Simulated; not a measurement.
Geometry optimisation, DFT r2SCAN-D3(BJ), scalar-relativistic, plane waves, PAW.

Input file:

```yaml
crystal:
  lattice:
    - [7.67918, 0.0, 0.0]
    - [3.83959, 6.650365, 0.0]
    - [0.0, 0.0, 17.868765]
  atoms:
    - { symbol: H, position: [0.16666666, 0.16666666, 0.05596358] }
    - { symbol: H, position: [0.66666664, 0.16666666, 0.05596358] }
    - { symbol: H, position: [0.16666666, 0.66666663, 0.05596358] }
    - { symbol: H, position: [0.66666664, 0.66666663, 0.05596358] }
    - { symbol: Si, position: [0.16666666, 0.16666666, 0.13990894] }
    - { symbol: Si, position: [0.66666664, 0.16666666, 0.13990894] }
    - { symbol: Si, position: [0.16666666, 0.66666663, 0.13990894] }
    - { symbol: Si, position: [0.66666664, 0.66666663, 0.13990894] }
    - { symbol: Si, position: [-0.16666666, 0.33333332, 0.18377056] }
    - { symbol: Si, position: [0.33333332, 0.33333332, 0.18377056] }
    - { symbol: Si, position: [-0.16666666, 0.83333329, 0.18377056] }
    - { symbol: Si, position: [0.33333332, 0.83333329, 0.18377056] }
    - { symbol: Si, position: [-0.16666666, 0.33333332, 0.31535542] }
    - { symbol: Si, position: [0.33333332, 0.33333332, 0.31535542] }
    - { symbol: Si, position: [-0.16666666, 0.83333329, 0.31535542] }
    - { symbol: Si, position: [0.33333332, 0.83333329, 0.31535542] }
    - { symbol: Si, position: [0.0, 0.0, 0.35921704] }
    - { symbol: Si, position: [0.49999998, 0.0, 0.35921704] }
    - { symbol: Si, position: [0.0, 0.49999997, 0.35921704] }
    - { symbol: Si, position: [0.49999998, 0.49999997, 0.35921704] }
    - { symbol: H, position: [0.0, 0.49999997, 0.44036423] }
    - { symbol: H, position: [0.49999998, 0.49999997, 0.44036423] }
    - { symbol: Ta, position: [0.48003663, -0.00629152, 0.5556492], spin: 1.0 }
magnetization:
  spin_polarized: true
basis:
  ecutwfc: 500.0
kpoints:
  mp_grid: { grid: [2, 2, 1] }
hamiltonian:
  xc: r2scan
  dispersion: d3bj
  pseudopotentials: { kind: paw, paw: { folder: soft_1 } }
scf:
  occupations: { method: gaussian, width: 0.05 }
  lower_state_search: "off"
relax:
  f_tol: 0.03
  max_steps: 60
  adjacent_minimum: "off"
  constraints: [{ sites: [0, 1, 2, 3, 4, 5, 6, 7] }]
output:
  write_density: true
  write_potential: true
  elf: true
  volumetric_format: npy
```

Launched with:

```bash
$ dft run input.yaml --threads 4 --pin off --max-ram 10240MiB --backend cpu --events-out ev --progress --plain --runs-dir out
```

**Question.** Where does it end, and by what steps?

**Answer.** The calculation hadn't finished when its time ran out. Limits of this set-up: coarse k mesh, thin slab, slab without dipole correction. After 6 steps the energy has fallen by 1.495 eV; Ta23 moved furthest, 0.99 Å.

```csv
step,energy less start (eV),largest force component (eV/Å),accepted
0,0.0000,1.586,yes
1,-0.4812,1.693,yes
2,-0.9369,1.672,yes
3,-1.2589,1.091,yes
4,-1.3105,1.031,yes
5,-1.4297,0.612,yes
6,-1.4953,0.109,yes
```

```xyz
23
Lattice="7.6792 0.0000 0.0000 3.8396 6.6504 0.0000 0.0000 0.0000 17.8688" Properties=species:S:1:pos:R:3
H 1.920 1.108 1.000
H 5.759 1.108 1.000
H 3.840 4.434 1.000
H 7.679 4.434 1.000
Si 1.920 1.108 2.500
Si 5.759 1.108 2.500
Si 3.840 4.434 2.500
Si 7.679 4.434 2.500
Si 0.000 2.219 3.256
Si 3.841 2.217 3.257
Si 1.919 5.542 3.261
Si 5.760 5.540 3.245
Si 0.006 2.219 5.612
Si 3.844 2.195 5.605
Si 1.904 5.549 5.620
Si 5.789 5.546 5.590
Si 0.017 -0.011 6.267
Si 3.836 0.000 6.446
Si 1.933 3.324 6.356
Si 5.757 3.329 6.349
H 1.922 3.315 7.858
H 5.769 3.341 7.853
Ta 3.518 -0.068 8.946
```

The run took 17 min on 4 threads of Arm Neoverse V2, on a shared host, peak memory 4.1 GiB.
